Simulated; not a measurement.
Input:
A basis named .json is the Basis Set Exchange file of that set.

Input:
```yaml
crystal:
  periodic: [false, false, false]
  atoms:
    - {symbol: B, position_ang: [0.95831041, -0.14168356, 0.02118926]}
    - {symbol: O, position_ang: [1.42895727, -0.36712114, -1.10614543]}
    - {symbol: Cl, position_ang: [-0.95430648, 0.21443452, 0.51430689]}
basis:
  gaussian:
    orbitals: aug-cc-pV_D+d_Z.json
total_charge: -1
magnetization: {spin_polarized: true, initial_magnetization: 1}
correlation: {method: ccsd_t, electrons: outside_noble_gas}
output: {forces: true}
```

Task: Predict the final energy.

Result: -559.59941 Eh (CCSD(T)/aug-cc-pV(D+d)Z). The basis has 78 functions.
